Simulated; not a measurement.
Reactions of CH7BrO2Si2, SMILES `CO[SiH](Br)O[SiH3]`.

Program: an electronic-structure code. Geometries: PBE0-D4/def2-TZVP. ΔE: electronic, gas phase. CBS: MP2 limit from def2 TZ/QZ plus the TZ coupled-cluster correction, frozen cores. DFT in def2-TZVPP. B3LYP here is the variant with VWN-RPA as its local correlation; programs differ in this. def2 core potentials past Kr. For Br, Ge, Sn, Te outer-core shells are correlated without core-valence functions, which leaves a few kJ/mol of doubt a bond. Scalar relativity is left out up to krypton. Each species was taken in one conformer, which may not be the lowest.

```
                                                                                      reaction  CCSD(T)/CBS(def2) (kcal/mol)
                 `CO[SiH](Br)O[SiH3]` + `[SiH3]C1=CN1` → `[SiH3]C1=CN1[SiH3]` + `CO[SiH](O)Br`                             ?
            `CO[SiH](Br)O[SiH3]` + `[NH2][SnH2][OH]` → `[OH][SnH2][NH][SiH3]` + `CO[SiH](O)Br`                             ?
                            `CO[SiH](Br)O[SiH3]` + `CC[TeH]` → `CC[Te][SiH3]` + `CO[SiH](O)Br`                          10.4
                           `CO[SiH](Br)O[SiH3]` + `BC(C)F` → `BC(C)(F)[SiH3]` + `CO[SiH](O)Br`                          27.1
                             `CO[SiH](Br)O[SiH3]` + `OB(O)F` → `COB(O)F` + `O[SiH](Br)O[SiH3]`                           0.1
        `CO[SiH](Br)O[SiH3]` + `[OH][SnH]([F])[F]` → `[F][SnH]([F])[O][SiH3]` + `CO[SiH](O)Br`                           1.0
                         `CO[SiH](Br)O[SiH3]` + `C=C(S)Cl` → `C=C(Cl)S[SiH3]` + `CO[SiH](O)Br`                          11.6
`CO[SiH](Br)O[SiH3]` + `[OH][Ge]([F])([F])[F]` → `C[O][Ge]([F])([F])[F]` + `O[SiH](Br)O[SiH3]`                           0.2
```

Fill in the missing values. (Best estimate.)

Computed: `CO[SiH](Br)O[SiH3]` + `[SiH3]C1=CN1` → `[SiH3]C1=CN1[SiH3]` + `CO[SiH](O)Br`: +18.9 kcal/mol; `CO[SiH](Br)O[SiH3]` + `[NH2][SnH2][OH]` → `[OH][SnH2][NH][SiH3]` + `CO[SiH](O)Br`: +9.2 kcal/mol.

Largest T1 diagnostic: 0.015, for `[OH][SnH]([F])[F]`.

Wall-clock times of runs on species here (6 to 13 atoms): PBE0-D4/def2-TZVPP single point (19 runs), 1.2 to 24 s each on 2 to 4 threads, plus one NVIDIA H100 GPU for one of the runs; PBE0-D4/def2-TZVP vibrational analysis (13 runs), 36 s to 5.2 min each on 2 to 4 threads. They ran on various AMD EPYC and Arm Neoverse processors (where recorded). Some hosts and some GPUs were shared with other jobs. The program was a development build.
